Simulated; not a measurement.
Results of a calculation; reference values are marked as such.
Initial-state core-level shifts of the einsteinium ion Es+ when its valence configuration changes from [Rn] 5f11 7s1. Level of theory: Dirac Kohn-Sham, PBE, spin-unpolarised, spherical densities, point nucleus; open shells fill j = l - 1/2 first (a radial shooting solver on a logarithmic mesh with Libxc functionals). Shifts are changes of the shell-averaged eigenvalues in eV (positive: less bound).

valence                3p       3d       5s       6p
5f10 7s2           -6.868   -6.862   -6.817   -4.242
5f12               +5.619   +5.613   +5.650   +3.790
5f10.5 7s1 7p0.5   -3.880   -3.877   -3.869   -2.659
5f11 7s0.5 7p0.5   -0.577   -0.577   -0.580   -0.587
5f9 7s1 7p2       -16.726  -16.714  -16.515  -10.676
5f10 6d1 7s1       -5.390   -5.377   -5.332   -2.808
5f9 6d2 7s1       -11.155  -11.127  -10.954   -5.479
5f11 6d1           +1.036   +1.041   +1.051   +1.092
5f9.5 6d1.5 7s1    -8.228   -8.208   -8.110   -4.159

Timing: 10 timed runs behind this needed 0.23 to 0.28 s of wall time each (median 0.25 s), on one thread (processor not recorded).
